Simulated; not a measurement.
All-electron atom: Pa85+ in [He] 2s2 2p2.

Method: scalar-relativistic Kohn-Sham, BLYP, spin-polarised, spherical densities, finite nucleus; open shells are filled with parallel spins first (spin-orbit coupling, left out, can overturn this in heavy ions); Fermi nuclear charge, rms radius 5.6995 fm; computed with a radial shooting solver on a logarithmic mesh with Libxc functionals.

Energy parts (eV):
| part | energy |
|---|---|
| total | -374748.81 |
| kinetic | 479018.05 |
| electron-nucleus | -862959.65 |
| Hartree | 12491.48 |
| exchange-correlation | -3298.69 |

Orbitals (lengths in bohr, moments of r in powers of bohr; <r^-3> diverges for s and p1/2; r(max) is where P^2 peaks; r(90%) holds 90 % of the orbital's charge):
orbital,occ.,eigenvalue (eV),r(90%),<r^-3>,r(max)
1s up,1,-123733.4,0.0256,-,0.008282
1s down,1,-123683.9,0.0256,-,0.008279
2s up,1,-30639.06,0.0881,-,0.04826
2s down,1,-30546.90,0.0882,-,0.04829
2p up,2,-27283.05,0.0846,49130,0.04072
2p down,0,-27179.49,0.0848,49020,0.04077

The highest occupied level is 2p up at -27283 eV. The density falls to 0.001 e/bohr^3 at r = 0.24 bohr. Summed over all electrons, <r^2> = 0.01476 bohr^2, which gives a Langevin (diamagnetic) susceptibility term of -0.0117 x 10^-6 cm^3/mol. For comparison, the ionisation energy in NIST's Atomic Spectra Database is 30230 eV (theoretical). In exact Kohn-Sham theory the highest level is minus the ionisation energy, but local and semilocal functionals leave it too shallow, through self-interaction and a potential that decays too fast; potentials with the right tail come closer.

Cost: the run behind this took 0.06 s (wall time) on one thread (processor not recorded).
